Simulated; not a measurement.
Final energies of [Cl2GeH]+ in kcal/mol relative to the state "singlet", each level at its own relaxed geometry (unnamed code in def2-TZVP; open shells unrestricted; singlets unrestricted at PBE, unrestricted at r2SCAN, unrestricted at B3LYP (VWN5), unrestricted at PBE0). An optimiser finds the nearest stationary point, so a lower structure may exist.

The multiplicity alone is fixed; the levels may sit in different spatial states of the open shells.

The structure taken as zero, at PBE0/def2-TZVP:

```xyz
4

Cl    -0.9282    -1.7411     0.0037
Ge     0.1467    -0.0017    -0.0010
Cl    -0.8866     1.7626     0.0092
H      1.6681    -0.0198    -0.0118
```
Charge +1, spin multiplicity 1.

| state | ends at PBE0 as | PBE | r2SCAN | B3LYP (VWN5) | PBE0 |
|---|---|---|---|---|---|
| singlet | bonds of the start (C2v) | 0.0 | 0.0 | 0.0 | 0.0 |
| triplet | bonds of the start (Cs) | 57.3 | 58.9 | 59.4 | … |

Problem. Estimate the withheld PBE0 energies.

Solution. 
- triplet, PBE0: 62.2
